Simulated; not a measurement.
Reactions of CH₇BSi (`BC[SiH3]`).

Calculated with an electronic-structure code (gas phase, PBE0-D4/def2-TZVP geometries, no zero-point term in ΔE). CCSD(T)/CBS adds triple-zeta CCSD(T) − MP2 to the extrapolated MP2 energy (def2 sets, frozen cores). This one scheme is used for every species. DFT in def2-TZVPP. B3LYP here is the variant with VWN-RPA as its local correlation; programs differ in this. For As, Ga, Ge outer-core shells are correlated without core-valence functions, which leaves a few kJ/mol of doubt a bond. Scalar relativity is left out up to krypton. One conformer a species, not always the lowest.

```csv
reaction,B3LYP-D4 (eV),B2PLYP (eV),r2SCAN-D4 (eV),CCSD(T)/CBS(def2) (eV)
`BC[SiH3]` + `C[AsH][AlH2]` → `[BH2][AlH2]` + `C[AsH]C[SiH3]`,1.34,1.36,1.41,1.32
`BC[SiH3]` + `[SiH3]N[SiH3]` → `BN([SiH3])[SiH3]` + `C[SiH3]`,-1.14,-1.12,-1.09,-1.12
`BC[SiH3]` + `CO[SiH2][AlH2]` → `[AlH2][SiH2]BC[SiH3]` + CH₃OH,0.83,0.90,0.73,0.81
`BC[SiH3]` + `OC(F)F` → `BCOC(F)F` + SiH₄,1.10,1.14,1.17,1.19
`BC[SiH3]` + `CO[SiH2]F` → `F[SiH2]BC[SiH3]` + CH₃OH,1.38,1.46,1.36,1.39
`BC[SiH3]` + `N[SiH]([SiH3])S` → `BN[SiH]([SiH3])S` + `C[SiH3]`,-1.34,-1.33,-1.30,-1.31
`BC[SiH3]` + `O[SiH](O)[SiH3]` → `O[SiH]([SiH3])O[SiH3]` + `BC`,-0.96,-0.93,-0.88,-0.91
`BC[SiH3]` + `C=[CH][GaH][GeH3]` → `C=CBC[SiH3]` + `[GaH2][GeH3]`,-0.23,-0.19,-0.24,-0.16
```

Largest T1 diagnostic: 0.014, for `[AlH2][SiH2]BC[SiH3]`.

Wall-clock times of runs on species here (5 to 15 atoms): PBE0-D4/def2-TZVPP single point (23 runs), 0.45 to 10 s each on 2 to 4 threads; PBE0-D4/def2-TZVP vibrational analysis (19 runs), 9 s to 3.7 min each on 2 to 4 threads, plus one NVIDIA H100 GPU for 2 of the runs. They ran on various AMD EPYC, Arm Neoverse and Intel Xeon processors (where recorded). Some hosts and some GPUs were shared, and the program was a development build.
